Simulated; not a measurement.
Co, 27 electrons, occupied as [Ar] 3d7 4s1.5 4d0.5 (fractional occupations, a model configuration). Method: scalar-relativistic Kohn-Sham, PBEsol, spin-polarised, spherical densities, finite nucleus; open shells are filled with parallel spins first; Fermi nuclear charge, rms radius 3.7875 fm; computed with a radial shooting solver on a logarithmic mesh with Libxc functionals.

X-ray form factor f0, the Fourier transform of the density (f0(0) = 27):

sin(theta)/lambda (1/angstrom)  f0 (electrons)
0.05                                    25.943
0.1                                     24.610
0.15                                    22.866
0.2                                     21.055
0.25                                    19.303
0.3                                     17.645
0.4                                     14.666
0.5                                     12.219
0.6                                     10.336
0.8                                      7.977
1                                        6.741
1.25                                     5.765
1.5                                      4.925
2                                        3.416

The run behind this needed 0.35 s on one thread (processor not recorded).
